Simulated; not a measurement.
The numbers below are computed, except where a source is named.
Species: Ra. Configuration: [Rn] 7s2. Code: a radial shooting solver on a logarithmic mesh with Libxc functionals. Model: non-relativistic Kohn-Sham, exchange-only PBE, spin-polarised, spherical densities, point nucleus; relativity is left out, which matters for an element this heavy.

Normalised radial functions P(r) = r R(r), r in bohr:

r	6s	6p	7s
0.0009338	0.0238	0.0005	0.0074
0.001296	0.0319	0.0010	0.0100
0.0018	0.0423	0.0019	0.0132
0.002498	0.0550	0.0035	0.0172
0.003468	0.0696	0.0065	0.0218
0.004814	0.0846	0.0118	0.0264
0.006683	0.0964	0.0209	0.0301
0.009277	0.0992	0.0357	0.0310
0.01288	0.0838	0.0583	0.0262
0.01788	0.0410	0.0885	0.0128
0.02482	-0.0318	0.1208	-0.0099
0.03445	-0.1163	0.1383	-0.0363
0.04782	-0.1612	0.1117	-0.0504
0.06639	-0.0988	0.0160	-0.0308
0.09216	0.0789	-0.1240	0.0247
0.1279	0.2245	-0.1930	0.0701
0.1776	0.1108	-0.0592	0.0343
0.2465	-0.2149	0.2014	-0.0675
0.3422	-0.2858	0.2446	-0.0882
0.4751	0.1359	-0.0964	0.0451
0.6595	0.4757	-0.4115	0.1461
0.9156	0.1084	-0.1885	0.0174
1.271	-0.6064	0.4172	-0.1978
1.764	-0.8761	0.7925	-0.1913
2.449	-0.5869	0.6727	0.0874
3.4	-0.2138	0.3329	0.3919
4.72	-0.0409	0.0975	0.4931
6.552	-0.0035	0.0153	0.3704
9.096	-0.0001	0.0011	0.1793
12.63	0.0000	0.0000	0.0517
17.53	0.0000	0.0000	0.0073

6s: eigenvalue -27.453 eV, 5 radial nodes at r = 0.0218, 0.0809, 0.200, 0.437, 0.963 bohr, <r> = 1.88 bohr, 90 % of the charge inside 2.68 bohr. 6p: eigenvalue -16.207 eV, 4 radial nodes at r = 0.0691, 0.192, 0.442, 1.02 bohr, <r> = 2.16 bohr, 90 % of the charge inside 3.12 bohr. 7s: eigenvalue -2.431 eV, 6 radial nodes at r = 0.0218, 0.0809, 0.200, 0.434, 0.939, 2.25 bohr, <r> = 5.39 bohr, 90 % of the charge inside 7.96 bohr.

Timing: the run behind this needed 0.43 s of wall time on one thread (processor not recorded).
